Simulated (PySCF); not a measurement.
Isomers of C6H9FO2, mass 132.059 u with the commonest isotopes. Method used: PySCF, PBE0-D3(BJ)/def2-SVP geometry optimisation, gas phase. One conformer each, none proved a minimum here; rigid rotors.

Question: Order these by radius of gyration √(Σ m r²/M), smallest first.
A. `[CH2:1]=[C:2]([O:3][C@H:4]([CH3:5])[F:6])[C:7]([CH3:8])=[O:9]` with C1–C2–O3–C4 -15°, C2–O3–C4–C5 -169°, C1–C2–C7–C8 -179°
B. `[CH2:1]=[CH:2][C@@:3]1([F:4])[CH2:5][O:6][CH2:7][CH2:8][O:9]1` with C1–C2–C3–F4 134°, C2–C3–C5–O6 175°, C3–C5–O6–C7 -56°, C5–O6–C7–C8 59°, O6–C7–C8–O9 -57°
C. `[CH3:1][O:2][C@@H:3]1[CH:4]=[CH:5][O:6][CH2:7][C@H:8]1[F:9]` with C1–O2–C3–C4 -166°, O2–C3–C4–C5 -136°, C4–C5–O6–C7 -12°, C5–O6–C7–C8 43°, O6–C7–C8–F9 178°
D. `[CH3:1][C@@H:2]1[O:3][CH2:4][CH2:5][C:6](=[O:7])[C@H:8]1[F:9]` with C1–C2–O3–C4 174°, C2–O3–C4–C5 63°, O3–C4–C5–C6 -54°, C4–C5–C6–O7 -128°
E. `[CH3:1][CH2:2][O:3][C:4]1=[C:5]([F:6])[CH2:7][O:8][CH2:9]1` with C1–C2–O3–C4 178°, C2–O3–C4–C5 0°
F. `C[C@@H]1O[C@@H](F)C12COC2`

Answer: B (1.903 Å), F (1.938 Å), D (1.959 Å), C (2.018 Å), E (2.185 Å), A (2.224 Å).

Question: Order these by rotational constant B, smallest first.
A. `[CH3:1][CH2:2][O:3][C:4]1=[C:5]([F:6])[CH2:7][O:8][CH2:9]1` with C1–C2–O3–C4 178°, C2–O3–C4–C5 0°
B. `[CH2:1]=[C:2]([O:3][C@H:4]([CH3:5])[F:6])[C:7]([CH3:8])=[O:9]` with C1–C2–O3–C4 -15°, C2–O3–C4–C5 -169°, C1–C2–C7–C8 -179°
C. `[CH3:1][O:2][C@@H:3]1[CH:4]=[CH:5][O:6][CH2:7][C@H:8]1[F:9]` with C1–O2–C3–C4 -166°, O2–C3–C4–C5 -136°, C4–C5–O6–C7 -12°, C5–O6–C7–C8 43°, O6–C7–C8–F9 178°
D. `[CH3:1][C@@H:2]1[O:3][CH2:4][CH2:5][C:6](=[O:7])[C@H:8]1[F:9]` with C1–C2–O3–C4 174°, C2–O3–C4–C5 63°, O3–C4–C5–C6 -54°, C4–C5–C6–O7 -128°
E. `C[C@@H]1O[C@@H](F)C12COC2`
F. `[CH2:1]=[CH:2][C@@:3]1([F:4])[CH2:5][O:6][CH2:7][CH2:8][O:9]1` with C1–C2–C3–F4 134°, C2–C3–C5–O6 175°, C3–C5–O6–C7 -56°, C5–O6–C7–C8 59°, O6–C7–C8–O9 -57°
G. `[F:1][C@@:2]1([CH:3]2[CH2:4][CH2:5]2)[CH2:6][O:7][CH2:8][O:9]1` with F1–C2–C3–C4 37°, C2–C3–C4–C5 -110°, F1–C2–C6–O7 109°, C2–C6–O7–C8 -16°, C6–O7–C8–O9 33°

Answer: B (995.4 MHz), A (1060 MHz), G (1194 MHz), F (1346 MHz), C (1381 MHz), E (1704 MHz), D (1781 MHz).

Question: Order these by dipole moment, smallest first.
A. `[CH3:1][C@@H:2]1[O:3][CH2:4][CH2:5][C:6](=[O:7])[C@H:8]1[F:9]` with C1–C2–O3–C4 174°, C2–O3–C4–C5 63°, O3–C4–C5–C6 -54°, C4–C5–C6–O7 -128°
B. `[CH3:1][O:2][C@@H:3]1[CH:4]=[CH:5][O:6][CH2:7][C@H:8]1[F:9]` with C1–O2–C3–C4 -166°, O2–C3–C4–C5 -136°, C4–C5–O6–C7 -12°, C5–O6–C7–C8 43°, O6–C7–C8–F9 178°
C. `[CH2:1]=[C:2]([O:3][C@H:4]([CH3:5])[F:6])[C:7]([CH3:8])=[O:9]` with C1–C2–O3–C4 -15°, C2–O3–C4–C5 -169°, C1–C2–C7–C8 -179°
D. `C[C@@H]1O[C@@H](F)C12COC2`
E. `[F:1][C@@:2]1([CH:3]2[CH2:4][CH2:5]2)[CH2:6][O:7][CH2:8][O:9]1` with F1–C2–C3–C4 37°, C2–C3–C4–C5 -110°, F1–C2–C6–O7 109°, C2–C6–O7–C8 -16°, C6–O7–C8–O9 33°
F. `[CH3:1][CH2:2][O:3][C:4]1=[C:5]([F:6])[CH2:7][O:8][CH2:9]1` with C1–C2–O3–C4 178°, C2–O3–C4–C5 0°

Answer: B (0.60 D), E (1.05 D), F (1.84 D), D (2.06 D), A (2.98 D), C (3.35 D).

```json
{"SMILES": "C[C@@H]1O[C@@H](F)C12COC2", "point group": "C1", "Ia (u·Å²)": "240.62", "Ib (u·Å²)": "296.62", "Ic (u·Å²)": "454.64", "κ": "0.20", "μa (D)": "0.14", "μb (D)": "2.05", "μc (D)": "0.15"}
{"SMILES": "C[C@@H]1OCCC(=O)[C@H]1F", "point group": "C1", "Ia (u·Å²)": "240.58", "Ib (u·Å²)": "283.80", "Ic (u·Å²)": "488.85", "κ": "0.40", "μa (D)": "1.41", "μb (D)": "2.52", "μc (D)": "0.71"}
{"SMILES": "CCOC1=C(F)COC1", "point group": "–", "Ia (u·Å²)": "160.52", "Ib (u·Å²)": "476.60", "Ic (u·Å²)": "624.27", "κ": "-0.79", "μa (D)": "1.77", "μb (D)": "0.47", "μc (D)": "0.04"}
{"SMILES": "C=C[C@@]1(F)COCCO1", "point group": "C1", "Ia (u·Å²)": "177.77", "Ib (u·Å²)": "375.60", "Ic (u·Å²)": "402.91", "κ": "-0.89", "μa (D)": "0.11", "μb (D)": "1.05", "μc (D)": "1.49"}
{"SMILES": "F[C@@]1(C2CC2)COCO1", "point group": "C1", "Ia (u·Å²)": "136.89", "Ib (u·Å²)": "423.36", "Ic (u·Å²)": "442.82", "κ": "-0.96", "μa (D)": "0.51", "μb (D)": "0.71", "μc (D)": "0.58"}
{"SMILES": "C=C(O[C@H](C)F)C(C)=O", "point group": "C1", "Ia (u·Å²)": "162.82", "Ib (u·Å²)": "507.69", "Ic (u·Å²)": "636.19", "κ": "-0.83", "μa (D)": "2.57", "μb (D)": "1.82", "μc (D)": "1.14"}
{"SMILES": "CO[C@@H]1C=COC[C@H]1F", "point group": "C1", "Ia (u·Å²)": "185.51", "Ib (u·Å²)": "365.91", "Ic (u·Å²)": "524.50", "κ": "-0.53", "μa (D)": "0.04", "μb (D)": "0.08", "μc (D)": "0.60"}
```

Time and hardware: 7 timed runs behind this (PBE0-D3(BJ)/def2-SVP geometry optimisation; inputs of 18 atoms) took 2.3 to 9.5 min of wall time each (median 3.7 min), on one thread of various Arm Neoverse and Intel Xeon processors. The hosts were shared, so the times are rough.
